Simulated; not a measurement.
Consider the formal exchange of groups at a C–Ga bond: `[AlH2][CH2][GaH2]` + `F[SiH2][SiH3]` → `F[SiH]([SiH3])[CH2][AlH2]` + `[GaH3]`.

Computed with an electronic-structure code on PBE0-D4/def2-TZVP structures; ΔE is electronic, products minus reactants. CCSD(T)/CBS is the MP2 limit (def2-TZVPP, def2-QZVPP) plus CCSD(T) − MP2 in def2-TZVPP, frozen cores. Functionals use def2-TZVPP. For Ga outer-core shells are correlated without core-valence functions, which leaves a few kJ/mol of doubt a bond. Scalar relativity is left out up to krypton. Each species was taken in one conformer, which may not be the lowest.

CCSD(T)/CBS gives -1.8 kcal/mol.

(1) Another level gave -4.1 kcal/mol. Which?
A. r2SCAN/def2-TZVPP
B. HF/def2-TZVPP
C. B2PLYP/def2-TZVPP
D. CCSD(T)/def2-TZVPP

Largest T1 diagnostic among the species: 0.013.

Results:

(1) A. r2SCAN -4.1, CCSD(T)/def2-TZVPP -2.1, B2PLYP -0.9, HF/def2-TZVPP 1.7 kcal/mol.

In def2-TZVPP, CCSD(T) changes the Hartree–Fock value by −3.7 kcal/mol (the triples alone add −0.7 kcal/mol) and MP2 changes it by −3.4 kcal/mol. The D4 term adds −2.5 kcal/mol with B3LYP and −1.4 kcal/mol with PBE0; it sums over pairs of atoms, weighted by their polarisabilities, and B3LYP, whose exchange is more repulsive, gets the larger term.

B3LYP here is the variant with VWN-RPA as its local correlation; programs differ in this.

CCSD(T)/CBS has its own doubt, a few kJ/mol and more with outer-core shells, so smaller differences from it don't rank the levels.

Wall times of runs on species here (4 to 13 atoms): PBE0-D4/def2-TZVPP single point (4 runs), 0.75 to 6 s each on 2 to 4 threads; PBE0-D4/def2-TZVP vibrational analysis (3 runs), 14 to 72 s each on 2 threads. They ran on Arm Neoverse V1 or Intel Xeon Platinum 8581C (where recorded). Some hosts were shared, so the times are rough. The program was a development build.
